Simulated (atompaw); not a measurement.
Pseudopotential generation for magnesium: PAW (atompaw), PBEsol, scalar-relativistic.

atompaw 4.2.0.5 input, output lines left out:

```
Mg 12
GGA-PBESOL scalarrelativistic loggrid 1500 logderivrange -9 5 351
3 3 0 0 0 0
3 0 0
3 1 0
0 0 0
c
v
v
v
v
1
1.35 1.30 1.20 0.80
n
n
custom rrkj gramschmidtortho besselshape
2 1 ultrasoft
0.95
1.35
0.85
1.35
```

All-electron outer shells of the reference configuration (PBEsol, scalar-relativistic, ld1.x):

| shell | level (eV) | outermost node (bohr) | outermost maximum (bohr) |
| --- | --- | --- | --- |
| 2s | -99.66 | 0.18 | 0.55 |
| 2p | -66.58 | – | 0.48 |
| 3s | -18.04 | 0.88 | 2.15 |
| 3p | -12.72 | 0.91 | 2.50 |

Question: Does this generation succeed?

Answer: No. atompaw 4.2.0.5 stopped with "atompaw: The overlap operator has at least one negative eigenvalue!": the overlap operator built from these waves and projectors is not positive definite.

The atompaw run behind this lasted 0.3 s of wall time on one thread (processor not recorded).
